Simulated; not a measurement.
Species: C2H5B, SMILES `B[C]C` (charge 0, multiplicity 1).

Question: Give a relaxed geometry from B3LYP-D3(BJ)/def2-TZVP.

Answer: One answer among several that fit: the end point of this relaxation (other conformers can exist; outside a Z-matrix the atoms follow the SMILES, hydrogens last).
Bonds (Å): B1–C2 1.379, B1–H4 1.197, B1–H5 1.196, C2–C3 1.428, C3–H6 1.106, C3–H7 1.095, C3–H8 1.095. Bond angles (°): C2–B1–H4 118.8, C2–B1–H5 119.4, H4–B1–H5 121.8, B1–C2–C3 177.3, C2–C3–H6 101.7, C2–C3–H7 115.3, C2–C3–H8 115.3, H6–C3–H7 106.0, H6–C3–H8 106.0, H7–C3–H8 111.1.
